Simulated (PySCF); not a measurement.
Someone meant to run CASSCF(10,8)/6-31G run with PySCF on silole (C4H6Si), singlet, at a GFN2-xTB geometry.

Input for PySCF:
```python
from pyscf import gto, scf, mcscf
import numpy

mol = gto.Mole()
mol.atom = '''
    C    -1.20737947    0.78260171   -0.41416711
    C     0.02579282    1.28935539   -0.30051209
    Si    1.21382461   -0.07057440    0.24673596
    C    -0.23687479   -1.27708263    0.25760514
    C    -1.35234148   -0.63377398   -0.10615123
    H    -2.07591693    1.35358422   -0.71399910
    H     0.24370823    2.32449497   -0.50440281
    H     1.79074876    0.15863904    1.57226639
    H     2.23169303   -0.39251254   -0.75461857
    H    -0.23217128   -2.32516575    0.50674795
    H    -2.32678878   -1.09760136   -0.18094554
'''
mol.basis = '6-31g'
mol.verbose = 4
mol.build()

mf = scf.RHF(mol)
mf.kernel()
mc = mcscf.CASSCF(mf, 10, 8)
mc.fix_spin_(ss=0.0)
mc.kernel()
occ = numpy.linalg.eigvalsh(mc.fcisolver.make_rdm1(mc.ci, mc.ncas, mc.nelecas))[::-1]
ss = mc.fcisolver.spin_square(mc.ci, mc.ncas, mc.nelecas)[0]
print('natural occupations', occ.round(4), ' <S^2>', round(ss, 4))
```

It wrote (shortened):

```
PySCF version 2.14.0

[INPUT] verbose = 4
[INPUT] num. atoms = 11
[INPUT] num. electrons = 44
[INPUT] charge = 0
[INPUT] spin (= nelec alpha-beta = 2S) = 0
[INPUT] symmetry False subgroup None
[INPUT] Mole.unit = angstrom
[INPUT] Symbol           X                Y                Z      unit          X                Y                Z       unit  Magmom
[...]
nuclear repulsion = 201.467668932553
number of shells = 39
number of NR pGTOs = 158
number of NR cGTOs = 61
basis = 6-31g
ecp = {}

******** <class 'pyscf.scf.hf.RHF'> ********
method = RHF
initial guess = minao
damping factor = 0
level_shift factor = 0
DIIS = <class 'pyscf.scf.diis.CDIIS'>
diis_start_cycle = 1
diis_space = 8
diis_damp = 0
SCF conv_tol = 1e-09
SCF conv_tol_grad = None
SCF max_cycles = 50
direct_scf = True
direct_scf_tol = 1e-13
Set gradient conv threshold to 3.16228e-05
Initial guess from minao.
init E= -444.872962870516
[...]
cycle= 1 E= -443.686645155501  delta_E= 1.19  |g|= 0.308  |ddm|=    3
[...]
cycle= 2 E= -443.728471535885  delta_E= -0.0418  |g|= 0.0905  |ddm|= 0.672
[...]
cycle= 3 E= -443.731624598831  delta_E= -0.00315  |g|= 0.0479  |ddm|= 0.234
[...]
cycle= 4 E= -443.732298150764  delta_E= -0.000674  |g|= 0.00563  |ddm|= 0.0655
[...]
cycle= 5 E= -443.732317360743  delta_E= -1.92e-05  |g|= 0.00133  |ddm|= 0.0151
[...]
cycle= 6 E= -443.732318996747  delta_E= -1.64e-06  |g|= 0.000355  |ddm|= 0.00399
[...]
cycle= 7 E= -443.732319113779  delta_E= -1.17e-07  |g|= 0.000105  |ddm|= 0.000987
[...]
cycle= 8 E= -443.732319122035  delta_E= -8.26e-09  |g|= 1.7e-05  |ddm|= 0.000277
[...]
cycle= 9 E= -443.732319122305  delta_E= -2.7e-10  |g|= 3.09e-06  |ddm|= 5.86e-05
[...]
Extra cycle  E= -443.732319122312  delta_E= -6.82e-12  |g|= 1.12e-06  |ddm|= 7.73e-06
converged SCF energy = -443.732319122312

******** <class 'pyscf.mcscf.mc1step.CASSCF'> ********
CAS (4e+4e, 10o), ncore = 18, nvir = 33
max_cycle_macro = 50
max_cycle_micro = 4
conv_tol = 1e-07
conv_tol_grad = None
orbital rotation max_stepsize = 0.02
orbital rotation threshold for CI restart = 0.01
augmented hessian ah_max_cycle = 30
augmented hessian ah_conv_tol = 1e-12
augmented hessian ah_linear dependence = 1e-14
augmented hessian ah_level shift = 1e-08
augmented hessian ah_start_tol = 2.5
augmented hessian ah_start_cycle = 3
augmented hessian ah_grad_trust_region = 3
kf_trust_region = 3
kf_interval = 4
ci_response_space = 4
ci_grad_trust_region = 3
with_dep4 0
natorb = False
canonicalization = True
sorting_mo_energy = False
ao2mo_level = 2
internal_rotation = False
******** <class 'pyscf.fci.addons.SpinPenaltyFCISolver'> ********
max. cycles = 50
conv_tol = 1e-08
davidson only = True
linear dependence = 1e-12
level shift = 0.001
max iter space = 12
nroots = 1
pspace_size = 400
spin = None
CASCI E = -443.766733598030  S^2 = 0.0000000
Set conv_tol_grad to 0.000316228
macro iter   1 ( 21 JK    4 micro), CASSCF E = -443.799221657370  dE = -3.24880593e-02  S^2 = 0.0000000
               |grad[o]|=0.0369  |grad[c]|= 0.06  |ddm|=0.0751  |maxRot[o]|=0.277
macro iter   2 ( 21 JK    4 micro), CASSCF E = -443.823555786549  dE = -2.43341292e-02  S^2 = 0.0000000
               |grad[o]|=0.0295  |grad[c]|=0.0646  |ddm|=0.0247  |maxRot[o]|=0.285
macro iter   3 ( 21 JK    4 micro), CASSCF E = -443.830570690487  dE = -7.01490394e-03  S^2 = 0.0000000
               |grad[o]|=0.0173  |grad[c]|=0.0304  |ddm|=0.00726  |maxRot[o]|=0.256
macro iter   4 ( 21 JK    4 micro), CASSCF E = -443.832327977168  dE = -1.75728668e-03  S^2 = 0.0000000
               |grad[o]|=0.00896  |grad[c]|=0.00974  |ddm|=0.00398  |maxRot[o]|=0.271
macro iter   5 ( 19 JK    4 micro), CASSCF E = -443.832761668075  dE = -4.33690907e-04  S^2 = 0.0000000
               |grad[o]|=0.00366  |grad[c]|=0.00439  |ddm|=0.00218  |maxRot[o]|=0.227
macro iter   6 ( 13 JK    3 micro), CASSCF E = -443.832767049191  dE = -5.38111675e-06  S^2 = 0.0000000
               |grad[o]|=0.00081  |grad[c]|=0.000111  |ddm|=0.000292  |maxRot[o]|=0.00791
macro iter   7 (  3 JK    1 micro), CASSCF E = -443.832767069769  dE = -2.05781134e-08  S^2 = 0.0000000
               |grad[o]|=4.29e-05  |grad[c]|=5.02e-05  |ddm|=7.01e-06  |maxRot[o]|=0.000489
1-step CASSCF converged in   7 macro (119 JK  24 micro) steps
CASSCF canonicalization
Density matrix diagonal elements [1.97781152 1.97032153 1.93451135 1.88591362 0.11703226 0.02235741
 0.00887045 0.00292692 0.06367055 0.0165844 ]
CASSCF energy = -443.832767069769
CASCI E = -443.832767069769  E(CI) = -12.3323142224461  S^2 = 0.0000000
natural occupations [1.9779e+00 1.9706e+00 1.9345e+00 1.8859e+00 1.1700e-01 6.3600e-02
 2.4100e-02 2.2100e-02 2.8000e-03 1.4000e-03]  <S^2> 0.0
```

Task: Why isn't this the intended calculation, and what should change?

Result: The numbers of orbitals and electrons are swapped; PySCF takes orbitals first. The run ends without an error, but with the wrong result: -443.83277 Eh against -443.78790 Eh for the correct input (-28.15 kcal/mol). Mend: CASSCF(mf, 8, 10).
```diff
 mf.kernel()
-mc = mcscf.CASSCF(mf, 10, 8)
+mc = mcscf.CASSCF(mf, 8, 10)
 mc.fix_spin_(ss=0.0)
```
